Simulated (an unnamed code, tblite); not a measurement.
Removing an electron: [Mn(H2O)(CN)5]- (C5H2MnN5O⁻). The state is a quartet with charge -1. Geometry: PBE-D4/def2-SVP. The unnamed code, gas phase; energy differences of separate SCF runs; the oxidised species is a quintet (the triplet lies 0.04 eV higher at PBE0-D4/def2-TZVP).

```tsv
atom	x (Å)	y (Å)	z (Å)
Mn1	0.1452	-0.1555	0.1671
O2	-0.1342	1.5150	-1.1620
H3	-0.9308	1.9049	-0.7365
H4	-0.4940	1.0241	-1.9346
C5	0.2381	-1.6693	1.3140
N6	0.2865	-2.6124	2.0247
C7	1.0663	1.0088	1.4590
N8	1.6025	1.7544	2.2017
C9	-0.8316	-1.1562	-1.2579
N10	-1.4085	-1.5766	-2.1987
C11	1.8503	-0.5921	-0.7135
N12	2.8608	-0.8156	-1.2828
C13	-1.6122	0.4363	0.9068
N14	-2.6385	0.9341	1.2126
```

The xTB rows come from tblite. HOMO above LUMO, or a gap near zero within one spin, warns that the state may not be the lowest or that an electron is smeared out. At PBE0-D4/def2-TZVP a triplet of charge 0 lies 2.97 eV below the quintet, each at its own geometry.

```
              level  −HOMO (eV)  vertical IE (eV)  −LUMO (eV)  HOMO–LUMO gap (eV)
           GFN1-xTB           –             10.88           –                   –
           GFN2-xTB           –             10.18           –                   –
r2SCAN-D4/def2-TZVP        4.74              6.98        2.16                2.59
```

Task: Estimate the rows for PBE-D4/def2-TZVP, PBE0-D4/def2-TZVP.

Result: 
| level | −HOMO (eV) | vertical IE (eV) | −LUMO (eV) | HOMO–LUMO gap (eV) | remarks |
| --- | --- | --- | --- | --- | --- |
| PBE-D4/def2-TZVP | 4.40 | 6.70 | 2.44 | 1.96 | gap within one spin near zero (quintet) |
| PBE0-D4/def2-TZVP | 5.81 | 7.46 | 1.07 | 4.75 | – |

  HOMO and LUMO are the levels of the spin that leaves or enters (xTB has no such levels and no spin-polarisation term). Other spin states of the ions may lie lower, which would lower the ionisation energy or raise the affinity. Raw xTB energy differences between charge states are shifted by several eV; the methods need an empirical correction for them.

Time and hardware: timed runs behind this (inputs of 14 atoms), on AMD EPYC 7R13. Of these: PBE0-D4/def2-TZVP single point in the unnamed code (2 runs), 17 to 23 s each on one NVIDIA H100 GPU, with 2 threads. The hosts and some GPUs were shared, so the times are rough. The unnamed code was a development build.
